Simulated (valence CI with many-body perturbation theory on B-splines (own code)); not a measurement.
Basis-set convergence for Fr⁷³⁺

Calculated by relativistic CI+MBPT: four valence electrons over a frozen Dirac-Fock core [Ne], radial functions for each j: 9 s, 9 p, 8 d, 6 f, 3 g, 1 h, with the one-electron correlation potential Σ1, the two-electron term Σ2, the three-electron term Σ3, Breit, model QED; selected CI, second order for the rest, scaled by the run's own slope (own B-spline code, finite nucleus).

The last digits are not significant, and no measured levels were compared; by estimate large intervals hold to a few tenths of a per cent, small ones and those within an open d or f shell to about a per cent.

The reference run has the lowest level (3s^2 3p1/2^2) J=0 and an ionisation energy of 9895.71 eV. Its largest variational space holds 20000 state functions.

Levels are named by their leading jj configuration (3d3/2^4 stands for four electrons in 3d with j = 3/2), which in mixed levels can hold well under half, so a name can repeat and another be missing.

Changed runs:
A. basis 6 s, 6 p, 5 d, 3 f, 1 g
B. basis 5 s, 5 p, 4 d, 2 f

Excitation energies of the reference run in cm⁻¹, and shifts in cm⁻¹:

```tsv
Level	Reference	A	B
(3s^2 3p1/2 3p3/2) J=1	6254340	-111	-362
(3s^2 3p1/2 3p3/2) J=2	6342670	+22	+75
(3s 3p1/2^2 3p3/2) J=2	8044130	-121	-387
(3s 3p1/2^2 3p3/2) J=1	8292980	-25	-61
(3s^2 3p1/2 3d3/2) J=2	8433630	+99	+250
(3s^2 3p1/2 3d3/2) J=1	8907020	+359	+1302
(3s^2 3p1/2 3d5/2) J=2	10019400	+153	+485
(3s^2 3p1/2 3d5/2) J=3	10038800	+288	+929
(3s 3p1/2^2 3d3/2) J=1	10268600	+27	+45
(3s 3p1/2^2 3d3/2) J=2	10344600	+135	+440
(3s 3p1/2^2 3d5/2) J=3	11808000	+139	+338
(3s 3p1/2^2 3d5/2) J=2	11948300	+324	+1079
Ionisation energy (eV)	9895.71	-0.032	-0.12
```

Timing: 3 timed runs behind this needed 12 to 34 s of wall time each, on one thread of Arm Neoverse V1. The hosts were shared, so the times are rough.
